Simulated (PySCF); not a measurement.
# How methods differ on the ionisation energy of Po²⁺

Po²⁺ [Xe] 4f14 5d10 6s2 6p2 (3P) → Po³⁺ [Xe] 4f14 5d10 6s2 6p1 (2P), as a difference of total energies. Calculation: PySCF 2.14, in ANO-RCC-VTZP; the spin-free X2C one-electron Hamiltonian (Gaussian nucleus). Correlated levels: valence: [Xe] 4f14 5d10 frozen. The calculations carry no spin-orbit coupling.

```tsv
method	ionisation energy (eV)
UHF	25.674
MP2 (valence)	25.966
SCS-MP2 (valence)	25.911
CCSD (valence)	26.002
CCSD(T) (valence)	26.016
```

**Question.** How much does correlation contribute at CCSD(T) (valence)?

**Answer.** 26.016 − (25.674) = 0.342 eV, measured against UHF.

Spin-orbit coupling is strong in these open shells (close to jj coupling). The scalar numbers leave it out and a first-order estimate fails, so it can dominate the gap to the real levels.

Errors of the correlated levels include the incompleteness of this basis and the frozen core.

For comparison: 27.3 ± 0.7 eV (semi-empirical (NIST evaluation); NIST Atomic Spectra Database, ionization energies).
